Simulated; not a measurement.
Extrapolating along a basis family

System: HClF$_{2}$OSi, singlet, geometry from GFN2-xTB. Level: the program with MP2/cc-pV(D+d)Z. Sums are taken with unrounded values, so a last digit can differ.

Here is a job for the program.
Input:
```yaml
crystal:
  periodic: [false, false, false]
  atoms:
    - {symbol: O, position_ang: [1.63775832, -0.46100503, -0.44317007]}
    - {symbol: Si, position_ang: [0.12050648, -0.26971536, 0.02240933]}
    - {symbol: F, position_ang: [-0.06135595, -0.77015572, 1.52532272]}
    - {symbol: F, position_ang: [-0.68454838, -1.33585848, -0.82739633]}
    - {symbol: Cl, position_ang: [-0.61542772, 1.55335646, -0.17417586]}
    - {symbol: H, position_ang: [2.38625293, 0.01112302, -0.08871797]}
basis:
  gaussian:
    orbitals: cc-pV_D+d_Z.json
magnetization: {spin_polarized: false}
correlation: {method: mp2}
```
The basis file holds cc-pV(D+d)Z in the JSON format of the Basis Set Exchange.

The same job in three bases:

```csv
basis,X,SCF energy (Eh),MP2 correlation (Eh)
cc-pV(D+d)Z,2,-1023.010600,-0.784778
cc-pV(T+d)Z,3,-1023.164120,-1.038943
cc-pV(Q+d)Z,4,-1023.198456,-1.135452
```

Task: Estimate the basis-set limit of both parts.

Result: For E(X) = E∞ + A exp(-bX) three points give E∞ = E3 - (E3 - E2)²/(E1 + E3 - 2 E2) = -1023.198456 - (-0.034337)²/(0.119184) = -1023.20835 Eh, so the largest basis still lies 9.9 mEh above this estimate. The second step gains 0.22 of the first. Correlation goes as X⁻³: E∞ = (Y³E_Y - X³E_X)/(Y³ - X³) gives -1.14596 Eh from X = 2, 3 and -1.20588 Eh from X = 3, 4. Against the latter the three bases hold 65, 86, 94 % of the correlation energy: it converges far more slowly than the SCF part. The exponential form is used since the steps shrink steadily here. These limits are estimates from the fitted forms, not computed values.
